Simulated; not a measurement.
Isolated molecules relaxed with PBE0-D4/def2-TZVP; ΔE leaves out vibrations. CBS: MP2 limit from def2 TZ/QZ plus the TZ coupled-cluster correction, frozen cores. One conformer a species, not always the lowest. Close contacts that the SMILES don't draw, and that count in the energies: Cl···B 2.28 Å in `B[SiH2][SiH2]Cl`.

`B[SiH2][SiH2]Cl` + `O[SiH](S)Cl` → `BO[SiH](S)Cl` + `[SiH3][SiH2]Cl`  (cleavage of the B–Si bond)

```csv
species,CCSD/CBS(def2) energy (Eh)
`B[SiH2][SiH2]Cl`,-1066.31379
`O[SiH](S)Cl`,-1223.71473
`BO[SiH](S)Cl`,-1249.13193
`[SiH3][SiH2]Cl`,-1040.95788
```

Question: Work out ΔE.

Answer: ΔE = (-1249.13193) + (-1040.95788) − (-1066.31379) − (-1223.71473) = -0.06129 Eh = -1.67 eV. CCSD(T)/CBS gives -1.59 eV.

Largest T1 diagnostic among the species: 0.012.

From PBE to PBE0 (25 % exact exchange), in def2-TZVPP and without D4, ΔE moves by −0.09 eV. In def2-TZVPP, CCSD(T) changes the Hartree–Fock value by +0.54 eV (the triples alone add +0.08 eV) and MP2 changes it by +0.55 eV.

Wall-clock times of runs on species here: PBE0-D4/def2-TZVP vibrational analysis (3 runs), 69 s to 3.5 min each. They ran on 2 threads of Arm Neoverse V1 (where recorded). Some shared hosts; development build.
